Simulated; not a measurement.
Reactions of `C=N[SiH2][GeH3]`.

Calculated with an electronic-structure code (gas phase, PBE0-D4/def2-TZVP geometries, no zero-point term in ΔE). CCSD(T)/CBS adds triple-zeta CCSD(T) − MP2 to the extrapolated MP2 energy (def2 sets, frozen cores). This one scheme is used for every species. Functionals use def2-TZVPP. B3LYP here is the variant with VWN-RPA as its local correlation; programs differ in this. For Br, Ge outer-core shells are correlated without core-valence functions, which leaves a few kJ/mol of doubt a bond. Scalar relativity is left out up to krypton. Each species was taken in one conformer, which may not be the lowest. Close contacts that the SMILES don't draw, and that count in the energies: H···Al 2.01 Å in `[AlH2][SiH2][SiH2][SiH3]`.

```csv
reaction,CCSD(T)/CBS(def2) (kJ/mol)
`C=N[SiH2][GeH3]` + HCl → `Cl[SiH2][GeH3]` + `C=N`,-59
`C=N[SiH2][GeH3]` + `C=C(Br)N[SiH3]` → `C=N[SiH2]N[SiH3]` + `C=[C]([GeH3])Br`,-86
`C=N[SiH2][GeH3]` + `[CH3][GeH]([F])[F]` → `[CH3][GeH]([F])[GeH3]` + `C=N[SiH2]F`,?
`C=N[SiH2][GeH3]` + `NCF` → `C=N[SiH2]F` + `N[CH2][GeH3]`,-154
`C=N[SiH2][GeH3]` + `O[SiH2]B(O)F` → `O[SiH2][SiH2][GeH3]` + `C=NB(O)F`,-53
`C=N[SiH2][GeH3]` + `[AlH2][SiH2][SiH2][SiH3]` → `[SiH3][SiH2][SiH2][SiH2][GeH3]` + `C=[N][AlH2]`,?
```

**Question.** Fill in the missing values. (An estimate is asked.)

**Answer.** The program gave: `C=N[SiH2][GeH3]` + `[CH3][GeH]([F])[F]` → `[CH3][GeH]([F])[GeH3]` + `C=N[SiH2]F`: -82.8 kJ/mol; `C=N[SiH2][GeH3]` + `[AlH2][SiH2][SiH2][SiH3]` → `[SiH3][SiH2][SiH2][SiH2][GeH3]` + `C=[N][AlH2]`: -44.2 kJ/mol.

Largest T1 diagnostic: 0.015, for `C=[N][AlH2]`.

Wall times of runs on species here (2 to 17 atoms): PBE0-D4/def2-TZVPP single point (18 runs), 0.2 to 6 s each on 2 to 4 threads, plus one NVIDIA H100 GPU for one of the runs; PBE0-D4/def2-TZVP vibrational analysis (12 runs), 1.5 s to 4 min each on 2 to 4 threads. They ran on various AMD EPYC, Arm Neoverse and Intel Xeon processors (where recorded). Some hosts and some GPUs were shared, so the times are rough. The program was a development build.
